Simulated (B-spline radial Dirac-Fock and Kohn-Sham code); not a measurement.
# X-ray scattering factor of Tb

System: neutral terbium, configuration [Xe] 4f10 6s1 (not the ground configuration).

Input file task.json (cfg lists n, l and occupation; rrms is the nuclear radius in fm):

```json
{"items": [{
  "Z": 65,
  "q": 0,
  "cfg": [[1, 0, 2], [2, 0, 2], [2, 1, 6], [3, 0, 2], [3, 1, 6], [3, 2, 10], [4, 0, 2], [4, 1, 6], [4, 2, 10], [4, 3, 10], [5, 0, 2], [5, 1, 6], [6, 0, 1]],
  "A": 159,
  "rrms": 5.06,
  "do": ["scatter"],
  "s": [0.0, 0.04, 0.05, 0.06, 0.08, 0.1, 0.13, 0.17, 0.22, 0.28, 0.36, 0.47, 0.6, 0.77, 1.0, 1.28, 1.64, 2.11, 2.72, 3.49, 4.49, 5.77, 7.41],
  "pz": [0, 0.1, 0.2, 0.3, 0.4, 0.5, 0.6, 0.8, 1.0, 1.2, 1.4, 1.6, 1.8, 2.0, 2.5, 3.0, 4.0, 5.0, 7.0, 10.0, 15.0, 20.0, 30.0, 40.0, 60.0, 100.0],
  "hv_scatter": [1000, 2000, 5000, 8047.8, 10000, 17479.3, 30000, 1000000]
}]}
```

Launch: `python xray_run.py task.json out`

These are calculated numbers from a radial B-spline solver; the model is configuration-average Dirac-Fock orbitals. f₀ is the Fourier transform of the spherical electron density, S the Waller-Hartree incoherent function, and s = sin θ/λ.

| s (Å⁻¹) | f₀ | S |
| --- | --- | --- |
| 0 | 65.000 | 0.000 |
| 0.04 | 64.175 | 1.130 |
| 0.05 | 63.760 | 1.622 |
| 0.06 | 63.289 | 2.137 |
| 0.08 | 62.227 | 3.196 |
| 0.1 | 61.057 | 4.289 |
| 0.13 | 59.156 | 5.994 |
| 0.17 | 56.414 | 8.265 |
| 0.22 | 52.817 | 10.901 |
| 0.28 | 48.583 | 13.760 |
| 0.36 | 43.503 | 17.188 |
| 0.47 | 37.721 | 21.202 |
| 0.6 | 32.249 | 25.125 |
| 0.77 | 26.632 | 29.514 |
| 1 | 21.297 | 34.596 |
| 1.28 | 17.434 | 39.772 |
| 1.64 | 14.403 | 44.739 |
| 2.11 | 11.153 | 48.996 |
| 2.72 | 7.817 | 52.678 |
| 3.49 | 5.619 | 55.874 |
| 4.49 | 4.429 | 58.638 |
| 5.77 | 3.329 | 60.844 |
| 7.41 | 2.220 | 62.390 |

f₀ starts at the number of electrons, 65, and has fallen to half at s ≈ 0.59 Å⁻¹. The sum of ⟨r²⟩ over the electrons is 75.45 bohr². It fixes the forward electron scattering factor, f_e(0) = (a₀/3)Σ⟨r²⟩ = 13.309 Å.
